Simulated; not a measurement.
# One reagent, a row of partners

Four-centre ligand exchange: HF meets different compounds of Al. Each row is one chosen step, not always the lowest open to these reactants.

Gas-phase electronic energies, without zero-point energy, by CCSD(T) at an estimated basis limit (MP2 extrapolated from triple and quadruple zeta, plus CCSD(T) − MP2 in triple zeta); the program, def2-TZVPP and QZVPP, frozen cores, on PBE0-D4/def2-TZVP structures. Extrapolation: Hartree–Fock as exp(−7.88 √X), correlation as X^−2.97. All energies, in eV, count from the separated reactants, without counterpoise correction; the start and end structures are the complexes reached by relaxing down from the saddle, and deeper ones may exist. Brackets give SMILES, or, where every atom is bracketed, only which atoms are joined. Steps whose reference was doubtful or whose search ended elsewhere are left out.

| reactants | products | broken | formed | start structure | saddle | end structure | saddle by PBE0-D4/TZ |
| --- | --- | --- | --- | --- | --- | --- | --- |
| C₂H₇AlO ([CH3][Al]([CH3])[OH]) + HF | CH₄AlFO ([CH3][Al]([OH])[F]) + CH₄ | Al–C, F–H | Al–F, C–H | -0.286 | -0.122 | -2.170 | -0.255 |
| CH₅Al ([CH3][AlH2]) + HF | AlH₂F ([F][AlH2]) + CH₄ | Al–C, F–H | Al–F, C–H | -0.379 | -0.195 | -2.162 | -0.333 |
| C₂H₆AlF ([CH3][Al]([CH3])[F]) + HF | CH₃AlF₂ ([CH3][Al]([F])[F]) + CH₄ | Al–C, F–H | Al–F, C–H | -0.523 | -0.186 | -2.144 | -0.315 |
| CH₃AlCl₂ ([CH3][Al]([Cl])[Cl]) + HF | AlCl₂F ([F][Al]([Cl])[Cl]) + CH₄ | Al–C, F–H | Al–F, C–H | -0.408 | ? | -1.938 | -0.232 |
| AlH₂Br ([AlH2][Br]) + HF | AlH₂F ([F][AlH2]) + HBr, still joined by a dative Al–Br bond | Al–Br, F–H | Al–F, Br–H | -0.555 | -0.256 | -0.526 | -0.365 |

Q: What is the height of the saddle for CH₃AlCl₂ ([CH3][Al]([Cl])[Cl]) + HF? (Judge from chemistry; the value comes from the calculation.)

A: The calculation gives: -0.098 eV relative to the separated reactants, the highest of the series; above its start structure the barrier is -0.098 − (-0.408) ≈ 0.310 eV.

Q: How do the PBE0-D4 saddles lie against the coupled-cluster estimate?

A: All lower, by 0.109 to 0.138 eV.

No T1 diagnostic of these runs exceeds 0.012. The filled d shells of Br are correlated in sets not built for that, so values that involve them are less sure.

For scale, one of the runs: CCSD(T)/def2-TZVPP, 278 basis functions, launched by `dft run in.yaml --threads 8 --pin off --events-out ev --progress --plain --max-ram 19148MiB`. Time: 2.4 min of wall clock on 8 CPU threads of an Intel Xeon; the host was shared. Peak host memory: 8 GiB.
